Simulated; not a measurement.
The numbers below are computed, except where a source is named.
Q: Coulomb parameter of the 6d shell of the seaborgium ion Sg2+ in the model configuration [Rn] 5f14 6d3 7s1, as a second difference U = [E(n + 0.25) + E(n - 0.25) - 2 E(n)] / (0.25)^2 with all orbitals relaxed. "Bare": the charge of the atom changes with n. "Screened": the 7s shell takes up the change at fixed total charge, which measures U(6d,6d) + U(7s,7s) - 2 U(6d,7s). Code: a radial shooting solver on a logarithmic mesh with Libxc functionals. Model: Dirac Kohn-Sham, LDA (Slater exchange, Perdew-Wang correlation), spin-unpolarised, spherical densities, finite nucleus; open shells are shared between the two j in proportion to 2j + 1; Fermi nuclear charge, rms radius 5.97 fm (estimated from 0.836 A^(1/3) + 0.57 fm). Estimate both.

A: U(bare) = 9.864 eV, U(screened by 7s) = 0.400 eV.

Time and hardware: 5 timed runs behind this needed 0.23 s of wall time each, on one thread (processor not recorded).
